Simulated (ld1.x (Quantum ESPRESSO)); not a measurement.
rhenium: TM pseudisation with LDA (PZ), fully relativistic reference atom.

```
Element                 : Re (Z = 75)
Generator               : ld1.x (Quantum ESPRESSO) 7.5
Type                    : norm-conserving Troullier–Martins (Kleinman–Bylander form)
Functional              : LDA (PZ)
Relativity              : fully relativistic
Frozen core             : [Kr] 4d10 4f14
Valence charge          : 15
Reference configuration : 5s2 5p6 5d6 6s1 6p0
Partial waves           : 5p (bound): rc 1.15 bohr; 5d (bound): rc 2.20 bohr; 5s (bound): rc 1.10 bohr
Local potential         : the s channel
Core correction         : none
```

Open shells are filled in proportion to 2j + 1 (rel_dist='average').

Occupied shells without a wave of their own: 6s. They enter only through the test configuration that unscreens the potential.

All-electron outer shells of the reference configuration (LDA (PZ), scalar-relativistic, ld1.x):

```tsv
shell	level (eV)	outermost node (bohr)	outermost maximum (bohr)
4d	-252.99	0.21	0.44
5s	-83.38	0.52	0.93
5p	-45.22	0.56	1.06
4f	-40.42	–	0.41
6s	-5.55	1.25	2.61
5d	-4.22	0.62	1.45
6p	-1.19	1.50	3.79
```

Task: Does the generator finish with these settings?

Result: Yes, a potential is produced.

Task: Tests: 5s2 5p6 5d5 6s2 6p0; 5s2 5p6 5d5 6s1 6p0; 5s2 5p6 5d5 6s0 6p0; 5s2 5p6 5d5 6s0 6p1; 5s2 5p6 5d3 6s0 6p0; 5s2 5p5 5d5 6s2 6p0; 5s2 5p6 5d4 6s2 6p1. Which has the largest error in its energy relative to the reference configuration, and how large is it?

Result: 5s2 5p6 5d3 6s0 6p0, with -286 meV (all-electron minus pseudo) on +92.34 eV.

A Bessel basis up to 400 Ry misses an occupied level by 0.11 Ry, so cutoffs and ghosts were not judged.

The run behind this took 2.3 s of wall time on one thread (processor not recorded).
